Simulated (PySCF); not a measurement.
## Substituent effects on chemical shifts

Parent skeleton `[N:1]#[C:2][CH:3]1[CH2:4][SiH2:5][CH2:6]1`; one hydrogen on atom 5 is replaced by X. Hydrogens on one atom are averaged.

No relativistic terms, a single conformation, equivalent nuclei averaged, gas phase. Coordinates at the GFN2-xTB level; shielding tensors at PBE0/pcSseg-1 (GIAO); PySCF.

Chemical shifts δ = σref − σ; 15N (267.73 ppm) against NH3; 13C (186.93 ppm) and 29Si (349.16 ppm) and 1H (31.72 ppm) against TMS, all at this level.

Parent (X = H): N1 299.1, C2 129.0, C3 20.2, C4/C6 17.2, Si5 -37.5, H(C3) 3.07, H(C4)/H(C6) 1.94, H(Si5) 4.80 ppm. Effects are Δδ = δ(X) − δ(H), positive for deshielding.

Known members:
| X | N1 | C2 | C3 | C4/C6 | Si5 | H(C3) | H(C4)/H(C6) | H(Si5) |
| --- | --- | --- | --- | --- | --- | --- | --- | --- |
| PH2 | +1.3 | +0.6 | +1.0 | +2.1 | +32.0 | +0.22 | -0.13 | +1.11 |
| CH2SiH3 | -0.7 | +0.8 | -2.0 | +4.5 | +32.0 | -0.03 | -0.07 | +0.43 |
| OCOCH3 | -2.4 | -0.4 | -5.1 | +11.3 | +31.6 | -0.48 | +0.17 | +0.78 |
| nPr | -2.8 | +0.4 | -2.1 | +4.0 | +27.9 | -0.15 | -0.13 | +0.03 |
| ethynyl | +0.7 | +0.2 | -1.2 | +6.2 | -1.5 | +0.04 | +0.10 | +0.38 |

Four more derivatives gave (Δδ, ppm):
```json
{"compound": "1", "N1": "-1.1", "C2": "+1.4", "C3": "-4.0", "C4/C6": "+5.1", "Si5": "+29.0", "H(C3)": "-0.08", "H(C4)/H(C6)": "-0.21", "H(Si5)": "+0.89"}
{"compound": "2", "N1": "-2.3", "C2": "+1.4", "C3": "-5.4", "C4/C6": "+11.9", "Si5": "+35.1", "H(C3)": "-0.20", "H(C4)/H(C6)": "+0.02", "H(Si5)": "+0.89"}
{"compound": "3", "N1": "-0.6", "C2": "+0.9", "C3": "-1.5", "C4/C6": "+2.7", "Si5": "+30.0", "H(C3)": "+0.00", "H(C4)/H(C6)": "+0.02", "H(Si5)": "+0.53"}
{"compound": "4", "N1": "-0.8", "C2": "+1.0", "C3": "-1.5", "C4/C6": "+2.8", "Si5": "+35.0", "H(C3)": "-0.02", "H(C4)/H(C6)": "-0.15", "H(Si5)": "+0.32"}
```

Problem. Their substituents are C2H5, NMe2, OC2H5, isopropenyl. Which is which?

Solution. 1: X = NMe2 (CN(C)[Si@H]1C[C@H](C#N)C1); 2: X = OC2H5 (CCO[Si@H]1C[C@H](C#N)C1); 3: X = isopropenyl (C=C(C)[Si@H]1C[C@H](C#N)C1); 4: X = C2H5 (CC[Si@H]1C[C@H](C#N)C1).

Experimental scales use liquid or dissolved standards, which lie at an offset from isolated NH3 (liquid NH3: subtract about 20 ppm). Unscaled 15N shifts of sp2 nitrogen come out 20 to 40 ppm too high even then.

Time and hardware: 10 timed runs behind this (PBE0/pcSseg-1 NMR shielding; inputs of 13 to 22 atoms) needed 25 s to 1.7 min of wall time each (median 66 s), on one thread of Arm Neoverse N1 or Arm Neoverse V1. The hosts were shared, so the times are rough.
